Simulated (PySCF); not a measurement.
**Levels of Po(3+) from EOM-EA-GCCSD**

Reference: closed-shell Po(4+), [Xe] 4f14 5d10 6s2; one electron is added. Calculated with PySCF 2.14, two-component X2C-1e with screened spin-orbit coupling, x2c-TZVPPall-2c with one added diffuse shell each of s, p, d, f type (12s12p10d4f, 126 functions); frozen [Kr] 4d10 4f14; the 26 highest virtual spinors dropped; of the others 106 kept and the rest restored at second order. No Breit or QED terms. Binding energies in eV.

```csv
level,Koopmans,second order,EOM-CCSD
6p1/2,36.529,37.334,37.167
6p3/2,33.019,33.908,33.754
7s1/2,20.284,20.936,20.847
6d3/2,20.097,21.254,21.607
6d5/2,19.766,20.926,20.565
7p1/2,16.909,17.378,17.322
7p3/2,15.931,16.337,16.298
5f7/2,14.892,15.298,15.284
```

Electric-dipole lines between these computed levels:

```csv
lower,upper,ΔE (eV),vacuum wavelength (nm)
6p1/2,7s1/2,16.320,75.97
6p1/2,6d3/2,15.560,79.68
6p3/2,7s1/2,12.907,96.06
6p3/2,6d3/2,12.146,102.1
6p3/2,6d5/2,13.188,94.01
7s1/2,7p1/2,3.525,351.7
7s1/2,7p3/2,4.549,272.6
6d3/2,7p1/2,4.286,289.3
6d3/2,7p3/2,5.309,233.5
6d5/2,7p3/2,4.267,290.5
6d5/2,5f7/2,5.281,234.8
```

In EOM-CCSD the overlap with the one-orbital guess is low for 6d3/2 (weight 0.68), 6d5/2 (weight 0.70). That can mean mixing with two-particle, one-hole states, where second order and EOM-CCSD lose accuracy, or only a rotation among the degenerate components of the shell; the terms of those configurations are not listed.

For comparison, the ionisation energy of Po(3+) is 36 ± 1.7 eV (theoretical estimate listed by NIST; NIST Atomic Spectra Database, ionization energies).

The highest levels are limited by the diffuse functions of the basis.

The PySCF run behind this took 89 s of wall time on 4 threads of Arm Neoverse V2. The host was shared, so the time is rough. Work shared with other runs, such as the integrals, isn't counted.
